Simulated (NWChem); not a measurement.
# BNH$_{3}$ClF$_{2}$; SMILES of its parts FB(F)Cl.N

```xyz
8

B      0.1881     0.3309    -0.0001
F      0.7197     0.8400     1.1456
F      0.7187     0.8411    -1.1458
Cl     0.0486    -1.5096    -0.0010
N     -1.3818     0.8450     0.0011
H     -1.8545     0.5256    -0.8458
H     -1.4222     1.8662     0.0409
H     -1.8741     0.4599     0.8086
```
Atoms are numbered in this order, from 1.

All runs: NWChem. Pople sets run with spherical d functions. STO-3G and 3-21G are far too small for this property and stand as cheap habits. The geometry was optimised at PBE0/def2-SVP. GIAO values for the isolated, static molecule; σ is the absolute isotropic shielding, δ = σ(reference) − σ with the isolated reference molecule computed at the same levels (11B: boron trifluoride, 19F: trichlorofluoromethane, 1H: tetramethylsilane, 15N: ammonia).

```csv
level,δ B1 (ppm),δ F2 (ppm),δ F3 (ppm),σ Cl4 (ppm),δ N5 (ppm),δ H6 (rotor mean) (ppm)
BHandHLYP/pcSseg-1,-10.3,-125.8,-125.9,921.0,65.2,2.87
Hartree-Fock/STO-3G,-7.0,-91.7,-91.6,1154.2,10.0,3.37
Hartree-Fock/6-31G*,(withheld),(withheld),(withheld),(withheld),(withheld),(withheld)
```

Question: Complete the blanks.

Answer: 
- Hartree-Fock/6-31G*, δ B1 (ppm): -4.7
- Hartree-Fock/6-31G*, δ F2 (ppm): -93.9
- Hartree-Fock/6-31G*, δ F3 (ppm): -94.1
- Hartree-Fock/6-31G*, σ Cl4 (ppm): 978.3
- Hartree-Fock/6-31G*, δ N5 (ppm): 39.3
- Hartree-Fock/6-31G*, δ H6 (rotor mean) (ppm): 2.65
